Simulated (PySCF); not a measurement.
An unknown shows these calculated signals:

¹H NMR (400 MHz, computed): δ 8.27 (m, 1H), 7.46 (m, 1H), 6.86 (m, 1H), 2.50 (s, 3H).

¹³C{¹H} NMR (computed): δ 195.5 (C), 153.1 (CH), 147.6 (CH), 133.1 (C), 117.2 (CH), 31.0 (CH3).

Fast rotation and ring inversion assumed for equivalent nuclei, gas phase, non-relativistic Hamiltonian, a single conformation. NMR shieldings at PBE0/pcSseg-1/GIAO; geometry from GFN2-xTB; PySCF.

δ = σ(ref) − σ, references computed at the same level: TMS for ¹H, ¹³C.

**Question.** Which of these does the molecule contain: an aldehyde, a heteroaromatic ring, a methoxy group, a ketone, an amide?

**Answer.** 
- An aldehyde: no.
- A heteroaromatic ring: yes.
- A methoxy group: no.
- A ketone: yes (δC 195.5).
- An amide: no.

The data belong to SMILES CC(=O)c1ccoc1, C$_{6}$H$_{6}$O$_{2}$; they needn't prove each group on their own.

Carbon signals by region: 1 in the far downfield region (above 160 ppm), 4 in the sp2 and nitrile region (100–160 ppm), 1 below 50 ppm. Above 160 ppm: 195.5, ketone carbonyl carbon.

Shifts are as computed. Against solution values, carbons near 30 ppm lie about +3 ppm off and those near 130 ppm about +5 ppm. Of 1211 compounds with measured shifts, 218 miss one by over three times the rms of a fit or turn the order of signals round; such compounds aren't used in these exercises. No couplings were computed; multiplicities are counted from neighbouring protons, with m where these are inequivalent, close in shift, in a saturated or five-membered ring or joined by F or P, and br s for small geminal =CH2 splittings.

The PBE0/pcSseg-1 NMR shielding run behind this (14 atoms in its input) took 22 s of wall time on one thread (processor not recorded).
